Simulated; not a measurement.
The gradient vanishes at this geometry of Cl5Si2.

```xyz
7

Cl    -2.4222     1.6322     0.0000
Si    -1.2244     0.0000     0.0000
Cl    -2.4222    -1.6322     0.0000
Si     1.0365     0.0000     0.0000
Cl     3.1056     0.0000     0.0000
Cl     0.9632    -2.1179     0.0000
Cl     0.9632     2.1179     0.0000
```
Charge 0, spin multiplicity 2.

Task: Minimum or saddle, according to PBE0/def2-TZVP, unrestricted?

Result: Saddle of order 2, 148i, 73i cm⁻¹. Modes (cm⁻¹): 148i, 73i, 39, 112, 161, 164 (the lowest ones). The lowest imaginary mode moves mainly Si2, Si4, Cl7, Cl6. Stepping along it and relaxing lowers the energy by 212.9 kJ/mol: the bonds are kept (that point against this one: Si–Si 2.35 against 2.26 Å; Cl–Si 2.04/2.05 against 2.02/2.07/2.12 Å; sorted bond angles differing by up to 67°, as the planar SiCl3 end becomes tetrahedral and the SiCl2 end pyramidal), and the point group is then Cs (minimum). At the final point <S²> = 0.75.
